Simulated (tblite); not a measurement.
Compound: C8H9OPS.
Atom-mapped SMILES: `[O:1]=[P@@:2]1([c:3]2[cH:4][cH:5][cH:6][s:7]2)[CH:8]=[CH:9][CH2:10][CH2:11]1` (hydrogens: H12 on C4; H13 on C5; H14 on C6; H15 on C8; H16 on C9; H17, H18 on C10; H19, H20 on C11)

Computed with GFN2-xTB (tblite), gas phase: L-BFGS steps from a force-field or distance-geometry start until the largest atomic force falls under 0.01 eV/Å.

Step 5: E = -858.8283 eV
```
atom  x, y, z in Å  |  force x, y, z in eV/Å
O1     -0.4397   -2.4734   -0.8118   -0.094   0.023  -0.126
P2     -0.5550   -1.0587   -0.4481    0.039   0.098  -0.139
C3      1.0410   -0.2402   -0.4110   -0.051   0.006   0.066
C4      2.2103   -0.8561   -0.7397   -0.058   0.006   0.000
C5      3.3240   -0.0101   -0.5921   -0.054   0.048   0.035
C6      2.9781    1.2288   -0.1535    0.072  -0.035  -0.034
S7      1.2898    1.3981    0.0854   -0.056  -0.057  -0.011
C8     -1.6255    0.0754   -1.3806   -0.089   0.003  -0.016
C9     -2.3879    0.7894   -0.5602    0.076  -0.131  -0.061
C10    -2.2414    0.5625    0.9172    0.009  -0.044  -0.005
C11    -1.3975   -0.6890    1.1386    0.092  -0.084  -0.061
H12     2.2210   -1.8781   -1.0698    0.102  -0.037  -0.012
H13     4.3296   -0.3136   -0.7931    0.202  -0.014  -0.044
H14     3.6177    2.0618    0.0443    0.086   0.101   0.024
H15    -1.6111    0.1702   -2.4577   -0.037  -0.072   0.144
H16    -3.0978    1.5268   -0.9066    0.022   0.033   0.067
H17    -3.2138    0.4442    1.3953   -0.114   0.120  -0.028
H18    -1.7566    1.4328    1.3648   -0.014   0.071  -0.037
H19    -0.6726   -0.5944    1.9450   -0.067   0.015   0.119
H20    -2.0180   -1.5658    1.3219   -0.065  -0.050   0.117
```

Step 6: E = -858.8356 eV
```
atom  x, y, z in Å  |  force x, y, z in eV/Å
O1     -0.4467   -2.4692   -0.8273   -0.060  -0.056  -0.085
P2     -0.5567   -1.0593   -0.4483    0.009   0.118  -0.097
C3      1.0411   -0.2415   -0.4101   -0.001  -0.019   0.054
C4      2.2130   -0.8546   -0.7369   -0.034  -0.007  -0.036
C5      3.3284   -0.0076   -0.5935   -0.013  -0.053   0.025
C6      2.9807    1.2293   -0.1537    0.083   0.015  -0.025
S7      1.2917    1.3952    0.0840   -0.066   0.022   0.022
C8     -1.6309    0.0661   -1.3831   -0.004   0.052  -0.026
C9     -2.3850    0.7843   -0.5624   -0.076   0.004   0.080
C10    -2.2426    0.5630    0.9181    0.026  -0.076  -0.026
C11    -1.4002   -0.6914    1.1455    0.109  -0.090  -0.116
H12     2.2266   -1.8753   -1.0694    0.098  -0.058  -0.011
H13     4.3372   -0.3138   -0.7948    0.072   0.026  -0.021
H14     3.6201    2.0633    0.0449    0.061   0.087   0.018
H15    -1.6140    0.1687   -2.4591   -0.036  -0.102   0.130
H16    -3.0954    1.5281   -0.8987    0.052  -0.009   0.029
H17    -3.2197    0.4528    1.3917   -0.058   0.098  -0.038
H18    -1.7582    1.4378    1.3613   -0.021   0.012  -0.048
H19    -0.6739   -0.5932    1.9532   -0.120  -0.004   0.058
H20    -2.0208   -1.5720    1.3270   -0.020   0.040   0.112
```

Question: Estimate the geometry and energy of step 7. (The exact step hangs on the optimiser's Hessian estimate; all steps are aligned on step 6, rigid shifts and turns removed.)

Answer: E = -858.8400 eV, largest force 0.211 eV/Å
```
atom  x, y, z in Å  |  force x, y, z in eV/Å
O1     -0.4520   -2.4666   -0.8375   -0.035  -0.071  -0.069
P2     -0.5573   -1.0585   -0.4510   -0.019   0.062  -0.045
C3      1.0410   -0.2426   -0.4085    0.030  -0.023   0.033
C4      2.2136   -0.8538   -0.7360    0.030  -0.037  -0.054
C5      3.3311   -0.0077   -0.5939    0.002  -0.018   0.037
C6      2.9836    1.2306   -0.1541    0.047  -0.022  -0.031
S7      1.2915    1.3938    0.0835   -0.003   0.057   0.031
C8     -1.6337    0.0614   -1.3853   -0.045   0.141   0.151
C9     -2.3851    0.7818   -0.5617   -0.028  -0.031   0.035
C10    -2.2428    0.5618    0.9182    0.018  -0.063  -0.006
C11    -1.3996   -0.6945    1.1471    0.053  -0.049  -0.095
H12     2.2318   -1.8749   -1.0695    0.079  -0.040  -0.003
H13     4.3428   -0.3134   -0.7961   -0.025   0.043  -0.004
H14     3.6226    2.0658    0.0456    0.035   0.058   0.009
H15    -1.6163    0.1658   -2.4573   -0.037  -0.095   0.010
H16    -3.0930    1.5286   -0.8936    0.027   0.000   0.000
H17    -3.2242    0.4596    1.3889    0.005   0.066  -0.042
H18    -1.7595    1.4408    1.3583   -0.023  -0.042  -0.054
H19    -0.6769   -0.5925    1.9592   -0.127  -0.016   0.010
H20    -2.0228   -1.5747    1.3321    0.016   0.081   0.084
```

The energy changes by -0.0044 eV. The first-order estimate −F·Δx gives -0.0064 eV and the mean of the old and new forces, exact on a quadratic surface, -0.0044 eV. The step makes an angle of 54° with the force vector and moves no atom by more than 0.012 Å.

What follows is the cost of the whole relaxation. On an Arm Neoverse V1 with one thread, no GPU, on a shared host, this took 0.63 s wall.
